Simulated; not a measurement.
Spin states of [SbCl2]+ ([Cl][Sb+][Cl]). Each multiplicity (1, 3) was relaxed separately from this start (or a copy with other small noise):

```xyz
3

Sb     0.6072    -0.0393     0.7834
Cl     1.0424     0.3036    -1.4895
Cl    -1.6495    -0.2643     0.7061
```

Charge 1. Energies are electronic, without zero-point terms. Only these multiplicities were tried. The multiplicity alone is fixed; the spatial state is the one that the search reached.

Task: Which multiplicity is lowest with PBE0/def2-TZVP with def2 ECPs (unrestricted), and by how much?

Result: Singlet < triplet. The singlet lies lowest; the triplet follows 58.4 kcal/mol above it.

```json
[
 {"state": "singlet", "ΔE (kcal/mol)": "0.0", "<S²>": "0.00", "point group": "C2v", "bonding": "same bonds, bent, 100°", "Hessian": "minimum"},
 {"state": "triplet", "ΔE (kcal/mol)": "58.4", "<S²>": "2.01", "point group": "C2v", "bonding": "same bonds, bent, 117°", "Hessian": "minimum"}
]
```

- singlet: distances Sb1–Cl2 2.252 Å, Sb1–Cl3 2.252 Å; angles at Sb1 100°.
- triplet: distances Sb1–Cl2 2.283 Å, Sb1–Cl3 2.283 Å; angles at Sb1 117°.

Spin–orbit coupling is left out, which matters for heavy atoms.
